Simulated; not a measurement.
Reactions of C$_{2}$H$_{8}$OSSi, SMILES `C[SiH](O)CS`.

Program: an electronic-structure code. Geometries: PBE0-D4/def2-TZVP. ΔE: electronic, gas phase. CCSD(T)/CBS adds triple-zeta CCSD(T) − MP2 to the extrapolated MP2 energy (def2 sets, frozen cores). This one scheme is used for every species. For Ge, Se outer-core shells are correlated without core-valence functions, which leaves a few kJ/mol of doubt a bond. Scalar relativity is left out up to krypton. Each species was taken in one conformer, which may not be the lowest.

**Question.** Order these by ΔE at CCSD(T)/CBS, lowest first. (Estimate.)
A. `C[SiH](O)CS` + `N[C@@H](F)[Si@@H](O)F` → `C[SiH](N)CS` + `O[C@@H](F)[Si@H](O)F`
B. `C[SiH](O)CS` + `O[SiH](F)[NH][GeH3]` → `C[Si@H](O)N[Si@@H](O)F` + `S[CH2][GeH3]`
C. `C[SiH](O)CS` + `O[SiH2]O` → `C[SiH](O)[SiH](O)O` + CH₃SH
D. `C[SiH](O)CS` + `SC[SiH2][SeH]` → `C[SiH](S)CS` + `OC[SiH2][SeH]`
E. `C[SiH](O)CS` → `CSC(O)[SiH3]`
F. `C[SiH](O)CS` + CH₄ → `CCS` + `C[SiH2]O`
G. `C[SiH](O)CS` → `CO[SiH](C)S`
H. `C[SiH](O)CS` → `CO[SiH2]SC`

**Answer.** B (-0.55 eV), G (-0.24 eV), C (+0.28 eV), H (+0.41 eV), F (+0.56 eV), A (+0.70 eV), D (+0.96 eV), E (+2.59 eV).

Largest T1 diagnostic: 0.012, for `O[C@@H](F)[Si@H](O)F`.

Wall times of runs on species here: PBE0-D4/def2-TZVP vibrational analysis (11 runs), 1.7 s to 4.2 min each. They ran on 2 to 4 threads of various AMD EPYC, Arm Neoverse and Intel Xeon processors (where recorded), plus one NVIDIA H100 GPU for 2 of the runs. Some shared hosts and GPUs; development build.
